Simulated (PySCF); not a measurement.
Al2(mu-H)2(Cl)4 (Al2Cl4H2), SMILES [Cl][AlH][Cl].[Cl][AlH][Cl] (of the two monomers; the molecule is their bridged dimer), neutral, multiplicity 1. Atoms are numbered in the order given.

```xyz
8

Al     0.0000     0.0000     1.2779
Al     0.0000     0.0000    -1.2779
H     -1.1682     0.0000     0.0000
Cl     0.0000     1.8456     2.2457
Cl     0.0000    -1.8456     2.2457
H      1.1682     0.0000     0.0000
Cl     0.0000     1.8456    -2.2457
Cl     0.0000    -1.8456    -2.2457
```
Charge 0, spin multiplicity 1.

Geometry optimised at PBE0-D3(BJ)/def2-SVP. The isomer is the one that the SMILES or the coordinates give; other isomers of the formula were not compared.

Method: PySCF with ωB97X/def2-TZVP.

ESP charges are fitted to the potential on shells at 1.4 to 2.0 van der Waals radii. Atomic charges (e):

```csv
atom,Mulliken,ESP fit,Löwdin,IAO
Al1,0.48,0.40,-0.75,0.92
Al2,0.48,0.40,-0.75,0.92
H3,-0.08,-0.03,0.07,-0.24
Cl4,-0.20,-0.19,0.34,-0.34
Cl5,-0.20,-0.19,0.34,-0.34
H6,-0.08,-0.03,0.07,-0.24
Cl7,-0.20,-0.19,0.34,-0.34
Cl8,-0.20,-0.19,0.34,-0.34
```
